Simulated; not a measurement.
Reaction R1 + R2 → P1, each structure at its B3LYP-D3(BJ)/def2-TZVP stationary point, reached from a drawn start (curvature not checked).
R1, H2O (SMILES O) (charge 0, multiplicity 1, Z-matrix in Å and degrees):
```
O
H 1 0.9627
H 1 0.9627 2 105.24
```
P1, B2H6O2 (SMILES BO.BO) (charge 0, multiplicity 1, Z-matrix in Å and degrees):
```
B
O 1 1.3470
H 2 0.9635 1 114.34
H 1 1.1945 2 121.79 3 0.97
H 1 1.1973 4 122.25 2 -178.51
H 5 1.9546 1 115.58 4 -40.59
O 6 0.9661 5 152.44 1 -48.16
B 7 1.3473 6 113.49 5 3.07
H 8 1.1921 7 117.39 6 -179.90
H 8 1.2000 9 121.97 7 179.90
```
R2, B2H4O (SMILES BOB) (charge 0, multiplicity 1):
```json
[
 {"atom": "O", "x (Å)": "0.0005", "y (Å)": "-0.0009", "z (Å)": "-0.0001"},
 {"atom": "B", "x (Å)": "-1.1609", "y (Å)": "-0.6575", "z (Å)": "-0.0004"},
 {"atom": "H", "x (Å)": "-1.6582", "y (Å)": "-0.9356", "z (Å)": "-1.0488"},
 {"atom": "H", "x (Å)": "-1.6560", "y (Å)": "-0.9406", "z (Å)": "1.0477"},
 {"atom": "B", "x (Å)": "1.1610", "y (Å)": "0.6574", "z (Å)": "0.0004"},
 {"atom": "H", "x (Å)": "1.1396", "y (Å)": "1.8504", "z (Å)": "0.0032"},
 {"atom": "H", "x (Å)": "2.1741", "y (Å)": "0.0269", "z (Å)": "-0.0020"}
]
```

P less R. No zero-point or thermal terms. One arrangement of each flexible species, with no search for the lowest. No counterpoise correction.

Cores are frozen in the correlated methods.

Programs: an electronic-structure code with Gaussian orbitals. No computed number here is a measurement.

Total energies in hartree:

```tsv
structure	PBE/def2-TZVPPD	r2SCAN/def2-TZVPPD	CCSD(T)/aug-cc-pVTZ
R1	-76.383563	-76.425530	-76.342293
P1	-203.643076	-203.786502	-203.516085
R2	-127.246821	-127.347239	-127.158318
```

Question: Work out the reaction energy at each level in meV (1 hartree = 27211.38625 meV), and say how far PBE/def2-TZVPPD lies from CCSD(T)/aug-cc-pVTZ.

Answer: 
- PBE/def2-TZVPPD: (-203.643076) − (-76.383563) − (-127.246821) = -0.012692 hartree = -345.4 meV
- r2SCAN/def2-TZVPPD: (-203.786502) − (-76.425530) − (-127.347239) = -0.013733 hartree = -373.7 meV
- CCSD(T)/aug-cc-pVTZ: (-203.516085) − (-76.342293) − (-127.158318) = -0.015474 hartree = -421.1 meV
PBE/def2-TZVPPD less CCSD(T)/aug-cc-pVTZ: 75.7 meV. CCSD(T)/aug-cc-pVTZ is the level counted from, the highest shown, and no exact or measured value.
